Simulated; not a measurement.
Values are calculated unless marked as measured or tabulated.
Species: neutral roentgenium. Configuration: [Rn] 5f14 6d10 7s1 (a chosen configuration; the ground configuration is not known). Level of theory: Dirac Kohn-Sham, PW91, spin-unpolarised, spherical densities, point nucleus (a radial shooting solver on a logarithmic mesh with Libxc functionals).

Normalised radial functions P(r) = r R(r) (large component), r in bohr:

| r | 6p1/2 | 6d3/2 | 6d5/2 |
|---|---|---|---|
| 0.001949 | 0.0715 | 0.0003 | 0.0001 |
| 0.002685 | 0.0910 | 0.0007 | 0.0002 |
| 0.003727 | 0.1169 | 0.0013 | 0.0005 |
| 0.005132 | 0.1489 | 0.0027 | 0.0012 |
| 0.007124 | 0.1876 | 0.0056 | 0.0029 |
| 0.009811 | 0.2267 | 0.0113 | 0.0066 |
| 0.01362 | 0.2553 | 0.0229 | 0.0148 |
| 0.01891 | 0.2478 | 0.0447 | 0.0315 |
| 0.02604 | 0.1724 | 0.0809 | 0.0613 |
| 0.03614 | 0.0024 | 0.1346 | 0.1089 |
| 0.04978 | -0.2176 | 0.1899 | 0.1635 |
| 0.0691 | -0.3495 | 0.2063 | 0.1921 |
| 0.09516 | -0.1910 | 0.1199 | 0.1326 |
| 0.1321 | 0.2465 | -0.0893 | -0.0483 |
| 0.1834 | 0.4728 | -0.2732 | -0.2377 |
| 0.2525 | 0.0220 | -0.1807 | -0.1968 |
| 0.3506 | -0.6305 | 0.2002 | 0.1361 |
| 0.4828 | -0.3857 | 0.4167 | 0.3831 |
| 0.6702 | 0.6557 | 0.0931 | 0.1526 |
| 0.9229 | 1.2014 | -0.4945 | -0.3834 |
| 1.281 | 0.8701 | -0.8365 | -0.7601 |
| 1.779 | 0.3312 | -0.7585 | -0.7568 |
| 2.449 | 0.0698 | -0.4869 | -0.5357 |
| 3.4 | 0.0067 | -0.2295 | -0.2872 |
| 4.682 | 0.0003 | -0.0810 | -0.1207 |
| 6.5 | 0.0000 | -0.0194 | -0.0372 |
| 8.951 | 0.0000 | -0.0026 | -0.0069 |
| 12.43 | 0.0000 | -0.0002 | -0.0007 |

6p1/2: eigenvalue -88.395 eV, 4 radial nodes at r = 0.0363, 0.111, 0.255, 0.550 bohr, <r> = 1.02 bohr, 90 % of the charge inside 1.45 bohr. 6d3/2: eigenvalue -8.199 eV, 3 radial nodes at r = 0.117, 0.299, 0.706 bohr, <r> = 1.76 bohr, 90 % of the charge inside 2.70 bohr. 6d5/2: eigenvalue -5.479 eV, 3 radial nodes at r = 0.123, 0.312, 0.739 bohr, <r> = 1.95 bohr, 90 % of the charge inside 3.04 bohr.

Run time: the calculation behind this took 0.21 s of wall time on one thread (processor not recorded).
